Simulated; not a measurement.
**Nudged elastic band run: BBrFH₃**

Input:

```yaml
crystal:
  periodic: [false, false, false]
  atoms:
    - { symbol: B, position_ang: [-0.013077, 0.463403, -0.162539] }
    - { symbol: F, position_ang: [-5.7e-05, 0.290048, 1.152683] }
    - { symbol: H, position_ang: [1.049338, 0.57677, -0.720101] }
    - { symbol: H, position_ang: [-1.08672, 0.504219, -0.708513] }
    - { symbol: Br, position_ang: [0.11925, -3.234803, 1.450126] }
    - { symbol: H, position_ang: [0.075965, -1.882836, 1.910644] }
basis:
  gaussian: { orbitals: def2-SVP }
hamiltonian:
  xc: b3lyp
neb:
  order_check: false
  images: 5
  f_tol: 0.05
  max_iterations: 60
  final_atoms:
    - { symbol: B, position_ang: [0.0164437, -0.42067294, -0.16602171] }
    - { symbol: F, position_ang: [0.00752171, 0.14156545, 1.74011227] }
    - { symbol: H, position_ang: [1.05787741, 0.08141065, -0.47376255] }
    - { symbol: H, position_ang: [-1.05951682, 0.01035203, -0.46258765] }
    - { symbol: Br, position_ang: [0.08350729, -2.35823591, 0.2095467] }
    - { symbol: H, position_ang: [0.03886571, -0.73761828, 2.07501293] }
  initial_path:
    images:
      - { positions_ang: [[-0.013077, 0.463403, -0.162539], [-5.7e-05, 0.290048, 1.152683], [1.049338, 0.57677, -0.720101], [-1.08672, 0.504219, -0.708513], [0.11925, -3.234803, 1.450126], [0.075965, -1.882836, 1.910644]] }
      - { positions_ang: [[-0.00915435, 0.31503873, -0.10120781], [-0.00033175, 0.17801559, 1.33185996], [1.0425707, 0.39900641, -0.67116108], [-1.06846634, 0.34914669, -0.66331718], [0.1133269, -2.89878921, 1.19118087], [0.06675384, -1.62561721, 1.83494524]] }
      - { positions_ang: [[-0.0052317, 0.16667446, -0.03987662], [-0.0006065, 0.06598317, 1.51103693], [1.03580339, 0.22124282, -0.62222116], [-1.05021268, 0.19407438, -0.61812137], [0.1074038, -2.56277543, 0.93223574], [0.05754268, -1.36839841, 1.75924648]] }
      - { positions_ang: [[-0.00130905, 0.01831019, 0.02145457], [-0.00088125, -0.04604924, 1.69021389], [1.02903609, 0.04347923, -0.57328123], [-1.03195902, 0.03900208, -0.57292555], [0.1014807, -2.22676164, 0.67329061], [0.04833152, -1.11117962, 1.68354772]] }
      - { positions_ang: [[0.00460854, -0.12801752, -0.04103753], [0.00191974, 0.01648899, 1.70684669], [1.03864986, 0.05612303, -0.54010834], [-1.04114495, 0.02945206, -0.53614625], [0.09548956, -2.2705864, 0.51870931], [0.04517625, -0.98665917, 1.81403612]] }
      - { positions_ang: [[0.01052612, -0.27434523, -0.10352962], [0.00472073, 0.07902722, 1.72347948], [1.04826363, 0.06876684, -0.50693544], [-1.05033088, 0.01990205, -0.49936695], [0.08949842, -2.31441115, 0.36412801], [0.04202098, -0.86213872, 1.94452453]] }
      - { positions_ang: [[0.0164437, -0.42067294, -0.16602171], [0.00752171, 0.14156545, 1.74011227], [1.05787741, 0.08141065, -0.47376255], [-1.05951682, 0.01035203, -0.46258765], [0.08350729, -2.35823591, 0.2095467], [0.03886571, -0.73761828, 2.07501293]] }
```

Launched with:

```bash
$ dft run input.yaml --threads 2 --pin off --max-ram 3072MiB --backend cpu --events-out ev --progress --plain --runs-dir out
```

Output, in part (warnings, iteration lines, the closing report on the highest movable image, with atoms numbered from 0):

```
NEB end point (image 0): max|allowed force component| = 2.915e-3 eV/Å (the criterion of neb.relax_end_points is 1.000e-2)
NEB end point (image 6): max|allowed force component| = 1.266e-2 eV/Å (the criterion of neb.relax_end_points is 1.000e-2)
NEB iter   1: max|band force component| = 5.262e0 eV/Å  barrier→ = 2.1709 eV  barrier← = 1.4357 eV  Δτ_max = 0.1978 Å  (165 SCF iters)
NEB iter   2: max|band force component| = 2.589e0 eV/Å  barrier→ = 1.2649 eV  barrier← = 0.5297 eV  Δτ_max = 0.2000 Å  (143 SCF iters)
NEB iter   3: max|band force component| = 6.878e0 eV/Å  barrier→ = 1.2613 eV  barrier← = 0.5260 eV  Δτ_max = 0.0997 Å  (147 SCF iters)
NEB iter   4: max|band force component| = 1.862e0 eV/Å  barrier→ = 1.1571 eV  barrier← = 0.4219 eV  Δτ_max = 0.1934 Å  (139 SCF iters)
NEB iter   5: max|band force component| = 2.406e0 eV/Å  barrier→ = 1.2074 eV  barrier← = 0.4722 eV  Δτ_max = 0.0644 Å  (143 SCF iters)
NEB iter   6: max|band force component| = 1.756e0 eV/Å  barrier→ = 1.1333 eV  barrier← = 0.3981 eV  Δτ_max = 0.1011 Å  (142 SCF iters)
NEB iter   7: max|band force component| = 8.932e-1 eV/Å  barrier→ = 0.9005 eV  barrier← = 0.1653 eV  Δτ_max = 0.0990 Å  (137 SCF iters)
NEB iter   8: max|band force component| = 4.009e-1 eV/Å  barrier→ = 0.8522 eV  barrier← = 0.1170 eV  CI = image 5  Δτ_max = 0.2000 Å  (141 SCF iters)
NEB iter   9: max|band force component| = 3.086e0 eV/Å  barrier→ = 1.1191 eV  barrier← = 0.3839 eV  CI = image 5  Δτ_max = 0.0958 Å  (155 SCF iters)
NEB iter  10: max|band force component| = 1.454e0 eV/Å  barrier→ = 1.0295 eV  barrier← = 0.2943 eV  CI = image 5  Δτ_max = 0.1791 Å  (139 SCF iters)
NEB iter  11: max|band force component| = 1.125e0 eV/Å  barrier→ = 1.0038 eV  barrier← = 0.2686 eV  CI = image 5  Δτ_max = 0.2000 Å  (142 SCF iters)
NEB iter  12: max|band force component| = 3.583e0 eV/Å  barrier→ = 1.0016 eV  barrier← = 0.2663 eV  CI = image 5  Δτ_max = 0.0980 Å  (148 SCF iters)
NEB iter  13: max|band force component| = 8.950e-1 eV/Å  barrier→ = 1.0014 eV  barrier← = 0.2661 eV  CI = image 5  Δτ_max = 0.1906 Å  (137 SCF iters)
NEB iter  14: max|band force component| = 4.125e-1 eV/Å  barrier→ = 1.0012 eV  barrier← = 0.2660 eV  CI = image 5  Δτ_max = 0.1976 Å  (130 SCF iters)
NEB iter  15: max|band force component| = 4.476e0 eV/Å  barrier→ = 1.0012 eV  barrier← = 0.2660 eV  CI = image 5  Δτ_max = 0.1000 Å  (136 SCF iters)
NEB iter  16: max|band force component| = 1.562e0 eV/Å  barrier→ = 1.0012 eV  barrier← = 0.2660 eV  CI = image 5  Δτ_max = 0.1893 Å  (132 SCF iters)
NEB iter  17: max|band force component| = 4.622e-1 eV/Å  barrier→ = 1.0012 eV  barrier← = 0.2660 eV  CI = image 5  Δτ_max = 0.1981 Å  (128 SCF iters)
NEB iter  18: max|band force component| = 3.718e0 eV/Å  barrier→ = 1.0012 eV  barrier← = 0.2660 eV  CI = image 5  Δτ_max = 0.0989 Å  (128 SCF iters)
NEB iter  19: max|band force component| = 1.136e0 eV/Å  barrier→ = 1.0012 eV  barrier← = 0.2660 eV  CI = image 5  Δτ_max = 0.0630 Å  (124 SCF iters)
NEB iter  20: max|band force component| = 1.776e-1 eV/Å  barrier→ = 1.0012 eV  barrier← = 0.2660 eV  CI = image 5  Δτ_max = 0.0300 Å  (111 SCF iters)
NEB iter  21: max|band force component| = 5.677e-2 eV/Å  barrier→ = 1.0012 eV  barrier← = 0.2660 eV  CI = image 5  Δτ_max = 0.0305 Å  (106 SCF iters)
NEB iter  22: max|band force component| = 2.212e-2 eV/Å  barrier→ = 1.0012 eV  barrier← = 0.2660 eV  CI = image 5  Δτ_max = 0.0000 Å  (237 SCF iters)
Total energy: -73478.13651113 eV, -2700.2717115143 hartree
Atom 0 at     0.010193    -0.174065     0.039596 Å, force    -0.000002    -0.000011     0.000043 eV/Å
Atom 1 at     0.006957     0.125723     1.548954 Å, force    -0.000001    -0.000038     0.000000 eV/Å
Atom 2 at     1.063119     0.108129    -0.453250 Å, force     0.000012     0.000007    -0.000016 eV/Å
Atom 3 at    -1.062865     0.039636    -0.444202 Å, force    -0.000015     0.000013    -0.000022 eV/Å
Atom 4 at     0.082024    -2.335095     0.559892 Å, force     0.000001    -0.000012     0.000001 eV/Å
Atom 5 at     0.045270    -1.047526     1.671310 Å, force     0.000004     0.000042    -0.000007 eV/Å
Dipole moment:     0.001141    -0.016225     0.145564 e Å
```

The run converged. A vibrational analysis at the climbing image gives one clearly imaginary mode, 894i cm⁻¹: a first-order saddle point. The orbitals stay closed-shell, which can raise the energy where a bond breaks towards radicals; this wasn't checked here.

Final band (atoms are numbered from 1 in the order of the input):

```tsv
image	path coordinate (Å)	energy (kcal/mol)	B1–F2 (Å)	Br5–H6 (Å)	B1–Br5 (Å)
0	0.00	0.0	1.33	1.43	4.04
1	0.47	0.1	1.33	1.43	3.66
2	0.94	0.2	1.33	1.43	3.26
3	1.40	1.7	1.34	1.43	2.97
4	1.87	9.6	1.38	1.46	2.56
5	2.34	23.1	1.54	1.70	2.22
6	3.06	17.0	1.99	2.47	1.97
```

Time of the run: 110 s on 2 threads of Arm Neoverse V2 (shared host), peak memory 0.17 GiB.
